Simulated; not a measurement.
Program: an electronic-structure code.

Input:

```yaml
crystal:
  lattice:
    - [6.3, 0.0, 0.0]
    - [0.0, 6.3, 0.0]
    - [0.0, 0.0, 6.3]
  atoms:
    - { symbol: Mo, position: [0.01399962, -0.01017938, -0.02187194] }
    - { symbol: Mo, position: [0.50100228, 0.02020863, -0.00296936] }
    - { symbol: Mo, position: [-0.00021838, 0.48942742, 1.484e-05] }
    - { symbol: Mo, position: [0.02510925, -0.02946179, 0.52221144] }
    - { symbol: Mo, position: [0.24609367, 0.24483361, 0.24914453] }
    - { symbol: Mo, position: [0.49397969, 0.51723561, -0.00238475] }
    - { symbol: Mo, position: [0.50266299, -0.00393653, 0.47413889] }
    - { symbol: Mo, position: [0.75590014, 0.2552045, 0.25888204] }
    - { symbol: Mo, position: [-0.00922239, 0.50158368, 0.50100435] }
    - { symbol: Mo, position: [0.25031455, 0.76234734, 0.21157966] }
    - { symbol: Mo, position: [0.25544781, 0.24035698, 0.74600206] }
    - { symbol: Mo, position: [0.46043625, 0.43660187, 0.52773404] }
    - { symbol: Mo, position: [0.81829556, 0.78279838, 0.1901146] }
    - { symbol: Mo, position: [0.74314017, 0.27944317, 0.76544754] }
    - { symbol: Mo, position: [0.29414496, 0.73797925, 0.72916191] }
    - { symbol: Mo, position: [0.76670068, 0.75211079, 0.7195608] }
    - { symbol: Li, position: [0.58076762, 0.69205963, 0.325158] }
basis:
  ecutwfc: 420.0
kpoints:
  mp_grid: { grid: [2, 2, 2] }
hamiltonian:
  xc: pbe
scf:
  occupations: { method: fermi_dirac, width: 0.15 }
  lower_state_search: "off"
  max_iter: 56
md:
  timestep: 1
  n_steps: 25
  ensemble: nvt_nose_hoover
  temperature: 2100.0
  initial_velocities: maxwell_boltzmann
  seed: 22030
  nose_hoover: { tau: 5.0, chain_length: 1 }
  dt: 0.5
```

Launched with:

```bash
$ dft run input.yaml --threads 2 --pin off --max-ram 5120MiB --backend cpu --events-out ev --progress --plain --runs-dir out
```

**Question.** Does this input run?

**Answer.** The input was rejected before any iteration.

```
Error: YAML parse error: error: line 42 column 3: unknown field `dt`, expected one of timestep, n_steps, ensemble, temperature, temperature_schedule, friction, pressure, stress_2d, fix_cell, beads, quantum_up_to, nose_hoover, initial_velocities, initial_site_velocities, seed, constraints, density_extrapolation, masses
  --> <input>:42:3
   |
40 |   seed: 22030
41 |   nose_hoover: { tau: 5.0, chain_length: 1 }
42 |   dt: 0.5
   |   ^ unknown field `dt`, expected one of timestep, n_steps, ensemble, temperature, temperature_schedule, friction, pressure, stress_2d, fix_cell, beads, quantum_up_to, nose_hoover, initial_velocities, initial_site_velocities, seed, constraints, density_extrapolation, masses
43 | checkpoint: { write: ck, compress: false, write_wavefunctions: fals…
```

Run time: the PBE dynamics run behind this (17 atoms in its input) lasted 0.02 s of wall time on 2 threads of AMD EPYC 9R45 (Zen 5). The host was shared, so the time is rough. The program was a development build.
